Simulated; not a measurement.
Reaction (redistribution): `B[SiH2][SiH](C)F` + `OBCCO` → `BCCBO` + `C[SiH](F)[SiH2]O`

Computed with an electronic-structure code on PBE0-D4/def2-TZVP structures; ΔE is electronic, products minus reactants. CCSD(T)/CBS adds triple-zeta CCSD(T) − MP2 to the extrapolated MP2 energy (def2 sets, frozen cores). DFT in def2-TZVPP. B3LYP here is the variant with VWN-RPA as its local correlation; programs differ in this. One conformer a species, not always the lowest.

`B[SiH2][SiH](C)F`:

Z-matrix (Å, degrees):
```
Si
Si 1 2.361
B 1 1.989 2 104.5
H 1 1.490 2 108.0 3 -123.2
H 1 1.492 2 105.2 3 120.8
F 2 1.611 1 108.6 3 50.0
C 2 1.860 1 112.6 3 170.2
H 2 1.489 1 109.9 3 -66.3
H 3 1.196 1 120.5 2 83.1
H 3 1.195 1 121.2 2 -91.7
H 7 1.093 2 110.0 1 61.8
H 7 1.092 2 111.1 1 -58.1
H 7 1.093 2 110.5 1 -178.7
```

`OBCCO`:

```xyz
12

O     0.019    2.471    0.449
B     0.405    1.336   -0.182
C     0.101   -0.046    0.485
C    -0.244   -1.162   -0.485
O    -0.303   -2.437    0.121
H     0.280    3.270   -0.015
H     0.997    1.418   -1.230
H     1.022   -0.337    1.015
H    -0.674    0.059    1.254
H     0.525   -1.240   -1.257
H    -1.190   -0.937   -0.998
H    -0.937   -2.396    0.842
```

`BCCBO`:

Z-matrix (Å, degrees):
```
C
C 1 1.533
B 1 1.548 2 119.0
H 1 1.097 2 111.6 3 131.9
H 1 1.109 2 109.4 3 -115.4
B 2 1.569 1 114.3 3 166.4
H 2 1.098 1 109.9 3 -66.8
H 2 1.100 1 108.5 3 47.6
H 3 1.200 1 121.2 2 -17.4
H 3 1.199 1 120.2 2 166.3
O 6 1.354 2 123.8 1 137.2
H 6 1.203 2 121.0 1 -43.7
H 11 0.962 6 113.1 2 -1.2
```

`C[SiH](F)[SiH2]O`:

```xyz
12

C    -0.675    1.627    0.717
Si   -0.361    0.533   -0.755
F    -1.770   -0.105   -1.222
Si    1.079   -1.266   -0.275
O     0.443   -2.244    0.902
H    -1.414    2.396    0.480
H    -1.036    1.048    1.570
H     0.252    2.125    1.015
H     0.147    1.344   -1.898
H     1.368   -2.034   -1.522
H     2.366   -0.765    0.275
H    -0.399   -2.660    0.713
```

```json
{"level": "ωB97M-V", "ΔE (kcal/mol)": "-40.1"}
{"level": "PBE0", "ΔE (kcal/mol)": "-36.7"}
{"level": "B3LYP", "ΔE (kcal/mol)": "-39.0"}
{"level": "SCS-MP2/def2-TZVPP", "ΔE (kcal/mol)": "-41.4"}
```

**Question.** What does CCSD(T)/CBS give? (Best estimate.)

**Answer.** The calculation gave: -39.9 kcal/mol. The listed levels differ from it by -0.2, 3.2, 0.9, -1.5 kcal/mol.

Largest T1 diagnostic among the species: 0.013.

From PBE to PBE0 (25 % exact exchange), in def2-TZVPP and without D4, ΔE moves by −1.6 kcal/mol.

CCSD(T)/CBS has its own doubt, a few kJ/mol and more with outer-core shells, so smaller differences from it don't rank the levels.

Wall times of runs on species here (12 to 13 atoms): PBE0-D4/def2-TZVPP single point (4 runs), 2.3 to 9.1 s each; wB97M-V/def2-TZVPP single point (4 runs), 9 to 28 s each; B97M-V/def2-TZVPP single point (2 runs), 8 to 20 s each; PBE0-D4/def2-TZVP relaxation (4 runs), 25 s to 1.9 min each; CCSD(T)/def2-TZVPP single point (4 runs), 2.4 to 7.3 min each; PBE0-D4/def2-TZVP vibrational analysis (2 runs), 2.6 to 11 min each. They ran on 4 threads of various AMD EPYC and Arm Neoverse processors (where recorded). Some hosts were shared with other jobs. The program was a development build.
